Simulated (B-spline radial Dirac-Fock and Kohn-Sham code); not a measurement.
**Binding energies of Rn¹⁵⁺**

System: the Rn¹⁵⁺ ion in the configuration [Xe] 4f14 5d3; nuclear rms radius 5.6915 fm (A = 222).

The run's input, task.json:

```json
{"items": [{
  "Z": 86,
  "q": 15,
  "cfg": [[1, 0, 2], [2, 0, 2], [2, 1, 6], [3, 0, 2], [3, 1, 6], [3, 2, 10], [4, 0, 2], [4, 1, 6], [4, 2, 10], [4, 3, 14], [5, 0, 2], [5, 1, 6], [5, 2, 3]],
  "A": 222,
  "rrms": 5.6915,
  "do": ["binding"]
}]}
```

Run with: `python xray_run.py task.json out`

Calculated with an atomic code on a B-spline grid, using Dirac-Fock ΔSCF + Breit + QED. Correlation energy is missing from these numbers. Energies are counted from the vacuum level.

All terms are in eV, carry their sign (relaxation lowers the binding energy) and add up to the binding energy; ⟨r⟩ is the mean radius of the orbital in the initial state.

```csv
subshell,−ε (Koopmans),relaxation,Breit,QED,binding energy,⟨r⟩ (bohr)
K (1s),99378.1,-90.57,-380.18,-201.78,98705.5,0.015
L1 (2s),18496.4,-51.26,-45.57,-31.99,18367.6,0.062
L2 (2p1/2),17776.6,-56.54,-75.28,-1.54,17643.2,0.051
L3 (2p3/2),15021.8,-51.71,-42.24,-3.85,14924.0,0.060
M1 (3s),4832.8,-25.88,-8.79,-7.52,4790.6,0.162
M2 (3p1/2),4508.4,-27.24,-14.89,-0.57,4465.6,0.153
M3 (3p3/2),3877.5,-24.63,-7.77,-1.01,3844.1,0.170
M4 (3d3/2),3356.7,-27.96,-6.58,0.55,3322.7,0.148
M5 (3d5/2),3225.7,-27.07,-4.31,0.21,3194.6,0.153
N1 (4s),1412.1,-8.23,-1.98,-1.94,1400.0,0.356
N2 (4p1/2),1268.0,-8.30,-3.41,-0.11,1256.2,0.356
N3 (4p3/2),1106.9,-6.99,-1.56,-0.22,1098.1,0.389
N4 (4d3/2),873.0,-7.17,-1.08,0.15,864.9,0.390
N5 (4d5/2),842.6,-6.77,-0.56,0.08,835.4,0.401
N6 (4f5/2),537.1,-7.18,0.00,0.13,530.0,0.398
N7 (4f7/2),529.7,-6.97,0.23,0.10,523.1,0.403
O1 (5s),497.7,-1.13,-0.48,-0.47,495.6,0.748
O2 (5p1/2),438.9,-1.08,-0.76,-0.02,437.0,0.777
O3 (5p3/2),400.6,-0.85,-0.33,-0.04,399.4,0.840
"O4,5 (5d)",314.2,-0.61,-0.12,0.03,313.5,0.941
```

For the deepest level, K (1s), the Breit terms make up -0.385 % of the binding energy, QED -0.204 % and orbital relaxation -0.092 %.

Spin-orbit splittings: 2p 2719.2 eV, 3p 621.5 eV, 3d 128.1 eV, 4p 158.1 eV, 4d 29.53 eV, 4f 6.91 eV, 5p 37.60 eV.

Going to the tabulated ground configuration of the next ion removes an electron from O4,5 (5d), computed at 313.5 eV. NIST lists 317 ± 3 eV as the ionisation energy of this species (theoretical), +3.51 eV from the computed value. Where a p, d or f shell is open in either ion the computed value averages over both j values and all terms, while the table refers to the lowest levels; that difference holds spin-orbit splitting (largest in heavy or highly charged ions), term energies where several electrons share open shells, and correlation, and it can reach 10 % or more.
